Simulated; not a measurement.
Values are calculated unless marked as measured or tabulated.
The fluorine ion F4+, 5 electrons, occupied as [He] 2s2 2p1. Level of theory: scalar-relativistic Kohn-Sham, exchange-only PBE, spin-unpolarised, spherical densities, point nucleus (a radial shooting solver on a logarithmic mesh with Libxc functionals).

Unscreened Slater integrals over Kohn-Sham orbitals (cm^-1). Empty in this configuration: 3s.

integral     value
F0(2p,2p)   259000
F2(2p,2p)   121790
F0(2p,2s)   245320
G1(2p,2s)   146460
F0(2p,1s)   357940
G1(2p,1s)    51348
F0(2p,3s)   116810
G1(2p,3s)    11764
F0(2s,2s)   236250
F0(2s,1s)   331810
G0(2s,1s)    28646
F0(2s,3s)   115330
G0(2s,3s)   9247.7
F0(1s,1s)  1175800
F0(1s,3s)   132640
G0(1s,3s)   5537.9
F0(3s,3s)    89412

Derived for the open shells (J is the average intra-shell exchange parameter used in DFT+U). 2p: J = F2/5 = 24360 cm^-1.

Time and hardware: the calculation behind this took 0.06 s on one thread (processor not recorded).
